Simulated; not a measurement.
Nudged elastic band run: CH₅BNO, charge +1

The input (input.yaml):

```yaml
crystal:
  periodic: [false, false, false]
  atoms:
    - { symbol: B, position_ang: [-0.076823, 1.016265, -0.914147] }
    - { symbol: "N", position_ang: [0.50488, -0.256162, -0.438269] }
    - { symbol: C, position_ang: [0.18267, -0.920912, 0.672526] }
    - { symbol: O, position_ang: [-0.71483, -0.557919, 1.542138] }
    - { symbol: H, position_ang: [0.33697, 1.459957, -1.925128] }
    - { symbol: H, position_ang: [-0.927466, 1.525142, -0.255287] }
    - { symbol: H, position_ang: [1.234889, -0.695289, -1.000795] }
    - { symbol: H, position_ang: [0.67729, -1.852116, 0.930232] }
    - { symbol: H, position_ang: [-1.217571, 0.281025, 1.388739] }
total_charge: 1
basis:
  gaussian: { orbitals: "6-31G" }
hamiltonian:
  xc: r2scan
neb:
  order_check: false
  images: 9
  f_tol: 0.05
  max_iterations: 60
  final_atoms:
    - { symbol: B, position_ang: [-0.08546467, 1.01476223, -0.90037639] }
    - { symbol: "N", position_ang: [0.67320387, -0.23845179, -0.68595426] }
    - { symbol: C, position_ang: [0.6684771, -1.17859229, 0.2639597] }
    - { symbol: O, position_ang: [-0.40582807, -0.75311685, 1.31315352] }
    - { symbol: H, position_ang: [0.1587863, 1.64378516, -1.86804621] }
    - { symbol: H, position_ang: [-0.90484259, 1.34085649, -0.10033274] }
    - { symbol: H, position_ang: [1.36742082, -0.47696552, -1.40102937] }
    - { symbol: H, position_ang: [-0.47577644, -1.39253491, 2.05069002] }
    - { symbol: H, position_ang: [-0.99596732, 0.04024846, 1.32794472] }
  initial_path:
    images:
      - { positions_ang: [[-0.076823, 1.016265, -0.914147], [0.50488, -0.256162, -0.438269], [0.18267, -0.920912, 0.672526], [-0.71483, -0.557919, 1.542138], [0.33697, 1.459957, -1.925128], [-0.927466, 1.525142, -0.255287], [1.234889, -0.695289, -1.000795], [0.67729, -1.852116, 0.930232], [-1.217571, 0.281025, 1.388739]] }
      - { positions_ang: [[-0.07901038, 1.01980412, -0.91498304], [0.51456946, -0.24822724, -0.45949941], [0.20861087, -0.92626799, 0.64182506], [-0.67704805, -0.58653832, 1.51899515], [0.3221238, 1.47600933, -1.92066879], [-0.92545966, 1.51902908, -0.2524496], [1.24218119, -0.67138026, -1.03439438], [0.57949649, -1.83144995, 1.04351556], [-1.18545471, 0.24901224, 1.37766844]] }
      - { positions_ang: [[-0.08119777, 1.02334323, -0.91581909], [0.52425892, -0.24029248, -0.48072982], [0.23455174, -0.93162398, 0.61112413], [-0.63926611, -0.61515764, 1.4958523], [0.3072776, 1.49206166, -1.91620957], [-0.92345331, 1.51291616, -0.2496122], [1.24947338, -0.64747153, -1.06799375], [0.48170298, -1.81078389, 1.15679912], [-1.15333843, 0.21699948, 1.36659788]] }
      - { positions_ang: [[-0.08338515, 1.02688235, -0.91665513], [0.53394838, -0.23235772, -0.50196023], [0.26049261, -0.93697998, 0.58042319], [-0.60148416, -0.64377696, 1.47270946], [0.2924314, 1.50811399, -1.91175036], [-0.92144697, 1.50680324, -0.24677481], [1.25676557, -0.62356279, -1.10159313], [0.38390946, -1.79011784, 1.27008268], [-1.12122214, 0.18498672, 1.35552732]] }
      - { positions_ang: [[-0.08557253, 1.03042147, -0.91749118], [0.54363783, -0.22442296, -0.52319064], [0.28643348, -0.94233597, 0.54972226], [-0.56370222, -0.67239628, 1.44956661], [0.2775852, 1.52416632, -1.90729114], [-0.91944062, 1.50069032, -0.24393741], [1.26405776, -0.59965406, -1.13519251], [0.28611595, -1.76945179, 1.38336624], [-1.08910586, 0.15297396, 1.34445676]] }
      - { positions_ang: [[-0.08775992, 1.03396059, -0.91832722], [0.55332729, -0.2164882, -0.54442105], [0.31237435, -0.94769196, 0.51902132], [-0.52592027, -0.70101561, 1.42642376], [0.262739, 1.54021865, -1.90283193], [-0.91743428, 1.4945774, -0.24110001], [1.27134994, -0.57574532, -1.16879189], [0.18832244, -1.74878574, 1.4966498], [-1.05698957, 0.12096119, 1.33338621]] }
      - { positions_ang: [[-0.08730087, 1.03012092, -0.91473706], [0.57730261, -0.22088092, -0.57272769], [0.3835949, -0.99387203, 0.468009], [-0.50190183, -0.71143585, 1.40376971], [0.24194846, 1.56093195, -1.89587478], [-0.91491594, 1.46383322, -0.21294655], [1.29056412, -0.55598936, -1.21523938], [0.05550266, -1.67753557, 1.60745785], [-1.04478512, 0.10481865, 1.33229791]] }
      - { positions_ang: [[-0.08684182, 1.02628124, -0.91114689], [0.60127792, -0.22527363, -0.60103433], [0.45481545, -1.04005209, 0.41699667], [-0.47788339, -0.7218561, 1.38111567], [0.22115792, 1.58164525, -1.88891764], [-0.9123976, 1.43308904, -0.1847931], [1.30977829, -0.5362334, -1.26168688], [-0.07731711, -1.6062854, 1.71826589], [-1.03258067, 0.0886761, 1.33120961]] }
      - { positions_ang: [[-0.08638277, 1.02244157, -0.90755672], [0.62525324, -0.22966635, -0.62934098], [0.526036, -1.08623216, 0.36598435], [-0.45386495, -0.73227635, 1.35846162], [0.20036738, 1.60235856, -1.88196049], [-0.90987927, 1.40234486, -0.15663965], [1.32899247, -0.51647744, -1.30813438], [-0.21013689, -1.53503524, 1.82907393], [-1.02037622, 0.07253355, 1.33012132]] }
      - { positions_ang: [[-0.08592372, 1.0186019, -0.90396656], [0.64922855, -0.23405907, -0.65764762], [0.59725655, -1.13241222, 0.31497202], [-0.42984651, -0.7426966, 1.33580757], [0.17957684, 1.62307186, -1.87500335], [-0.90736093, 1.37160067, -0.12848619], [1.34820664, -0.49672148, -1.35458188], [-0.34295667, -1.46378507, 1.93988198], [-1.00817177, 0.056391, 1.32903302]] }
      - { positions_ang: [[-0.08546467, 1.01476223, -0.90037639], [0.67320387, -0.23845179, -0.68595426], [0.6684771, -1.17859229, 0.2639597], [-0.40582807, -0.75311685, 1.31315352], [0.1587863, 1.64378516, -1.86804621], [-0.90484259, 1.34085649, -0.10033274], [1.36742082, -0.47696552, -1.40102937], [-0.47577644, -1.39253491, 2.05069002], [-0.99596732, 0.04024846, 1.32794472]] }
```

Launched with:

```bash
$ dft run input.yaml --threads 1 --pin off --max-ram 2048MiB --backend cpu --events-out ev --progress --plain --runs-dir out
```

Output, in part (warnings, iteration lines, the closing report on the highest movable image, with atoms numbered from 0; the dipole of an ion depends on the origin):

```
NEB end point (image 0): max|allowed force component| = 1.029e-2 eV/Å (the criterion of neb.relax_end_points is 1.000e-2)
NEB end point (image 10): max|allowed force component| = 1.288e-2 eV/Å (the criterion of neb.relax_end_points is 1.000e-2)
NEB iter   1: max|band force component| = 5.505e0 eV/Å  barrier→ = 4.4739 eV  barrier← = 1.7017 eV  Δτ_max = 0.1212 Å  (261 SCF iters)
NEB iter   2: max|band force component| = 2.256e0 eV/Å  barrier→ = 4.1964 eV  barrier← = 1.4242 eV  Δτ_max = 0.1204 Å  (244 SCF iters)
NEB iter   3: max|band force component| = 6.793e-1 eV/Å  barrier→ = 4.0893 eV  barrier← = 1.3172 eV  Δτ_max = 0.1849 Å  (247 SCF iters)
NEB iter   4: max|band force component| = 9.010e-1 eV/Å  barrier→ = 4.0401 eV  barrier← = 1.2679 eV  Δτ_max = 0.0925 Å  (245 SCF iters)
NEB iter   5: max|band force component| = 1.139e0 eV/Å  barrier→ = 4.0182 eV  barrier← = 1.2460 eV  Δτ_max = 0.0466 Å  (245 SCF iters)
NEB iter   6: max|band force component| = 6.124e-1 eV/Å  barrier→ = 3.9884 eV  barrier← = 1.2162 eV  Δτ_max = 0.0322 Å  (239 SCF iters)
NEB iter   7: max|band force component| = 1.038e0 eV/Å  barrier→ = 3.9672 eV  barrier← = 1.1950 eV  CI = image 5  Δτ_max = 0.0462 Å  (242 SCF iters)
NEB iter   8: max|band force component| = 4.121e-1 eV/Å  barrier→ = 4.0379 eV  barrier← = 1.2657 eV  CI = image 5  Δτ_max = 0.0320 Å  (234 SCF iters)
NEB iter   9: max|band force component| = 1.319e-1 eV/Å  barrier→ = 4.0464 eV  barrier← = 1.2742 eV  CI = image 5  Δτ_max = 0.0093 Å  (242 SCF iters)
NEB iter  10: max|band force component| = 4.293e-2 eV/Å  barrier→ = 4.0460 eV  barrier← = 1.2738 eV  CI = image 5  Δτ_max = 0.0000 Å  (419 SCF iters)
Total energy: -5315.69028762 eV, -195.3480149657 hartree
Atom 0 at    -0.065936     1.049455    -0.960715 Å, force     0.010209    -0.012773     0.001692 eV/Å
Atom 1 at     0.626611    -0.225491    -0.632117 Å, force     0.002130     0.020241    -0.028666 eV/Å
Atom 2 at     0.448106    -1.017231     0.406359 Å, force    -0.014187    -0.006395     0.025792 eV/Å
Atom 3 at    -0.539928    -0.666106     1.406650 Å, force     0.023854    -0.010399    -0.019165 eV/Å
Atom 4 at     0.256423     1.589964    -1.958776 Å, force    -0.000654     0.005864     0.000308 eV/Å
Atom 5 at    -0.893776     1.445300    -0.207976 Å, force    -0.004763    -0.003047     0.003040 eV/Å
Atom 6 at     1.345377    -0.570469    -1.273702 Å, force    -0.004550    -0.003880     0.009171 eV/Å
Atom 7 at     0.026690    -1.660865     1.626890 Å, force    -0.002642     0.003688     0.001071 eV/Å
Atom 8 at    -1.203557     0.055436     1.593396 Å, force    -0.009398     0.006701     0.006758 eV/Å
Dipole moment:    -0.103372     0.014378     0.126175 e Å
```

It converged. Neighbouring images differ by up to 1.4 eV, so the band resolves the path poorly. A vibrational analysis at the climbing image gives one clearly imaginary mode, 1778i cm⁻¹: a first-order saddle point. The orbitals stay closed-shell, which can raise the energy where a bond breaks towards radicals; this wasn't checked here. Limits of this set-up: no polarisation functions.

Final band (atoms are numbered from 1 in the order of the input):

| image | path coordinate (Å) | energy (kcal/mol) | C3–H8 (Å) | O4–H8 (Å) |
| --- | --- | --- | --- | --- |
| 0 | 0.00 | 0.0 | 1.09 | 2.00 |
| 1 | 0.25 | 4.2 | 1.09 | 1.88 |
| 2 | 0.51 | 19.6 | 1.11 | 1.72 |
| 3 | 0.76 | 47.0 | 1.16 | 1.54 |
| 4 | 1.02 | 78.9 | 1.27 | 1.35 |
| 5 | 1.27 | 93.3 | 1.44 | 1.17 |
| 6 | 1.49 | 85.4 | 1.62 | 1.04 |
| 7 | 1.70 | 73.1 | 1.81 | 0.99 |
| 8 | 1.92 | 66.3 | 2.00 | 0.98 |
| 9 | 2.13 | 64.4 | 2.10 | 0.98 |
| 10 | 2.34 | 63.9 | 2.13 | 0.98 |

The run took 97 s on 1 thread of AMD EPYC 9R45 96-Core Processor (Zen 5), with other jobs on the host, peak memory 0.13 GiB.
